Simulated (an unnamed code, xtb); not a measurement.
Reaction 2 R1 → P1, each structure at its B3LYP-D3(BJ)/def2-TZVP stationary point, reached from a drawn start (curvature not checked).
P1, H6N2 (SMILES N.N) (charge 0, multiplicity 1):
```xyz
8

N     -1.56624     0.05464    -0.10141
H     -2.16363    -0.75096    -0.24755
H     -2.09249     0.87444    -0.38116
H     -0.77233    -0.03138    -0.72905
N      1.56625    -0.05464     0.10140
H      2.16364     0.75095     0.24757
H      2.09248    -0.87444     0.38117
H      0.77232     0.03138     0.72902
```
R1, NH3 (SMILES N) (charge 0, multiplicity 1):
```xyz
4

N      0.00000    -0.00002     0.27907
H      0.00000     0.94280    -0.09306
H      0.81651    -0.47144    -0.09305
H     -0.81651    -0.47144    -0.09305
```

P less R. No zero-point or thermal terms. One arrangement of each flexible species, with no search for the lowest. No counterpoise correction.

Frozen-core correlation throughout. CBS(a, b) extrapolates the correlation energy as X⁻³ and adds the Hartree–Fock energy of set b.

The values were computed with the unnamed code with Gaussian orbitals; xtb for the GFN methods. No computed number here is a measurement.

The comparison value is -13.1 kJ/mol (CCSD(T)/CBS(aug-cc-pVTZ, aug-cc-pVQZ)). It is a level with limits of its own, not the exact answer.

Problem. Order these levels by how close they come to the comparison value for the reaction energy, closest first: r2SCAN/def2-TZVPPD, PBE0/def2-TZVPPD, revPBE/def2-TZVPPD, GFN2-xTB. Give each level's value less the comparison value.

Solution. r2SCAN/def2-TZVPPD (0.5 kJ/mol), PBE0/def2-TZVPPD (1.4 kJ/mol), GFN2-xTB (4.7 kJ/mol), revPBE/def2-TZVPPD (6.7 kJ/mol)
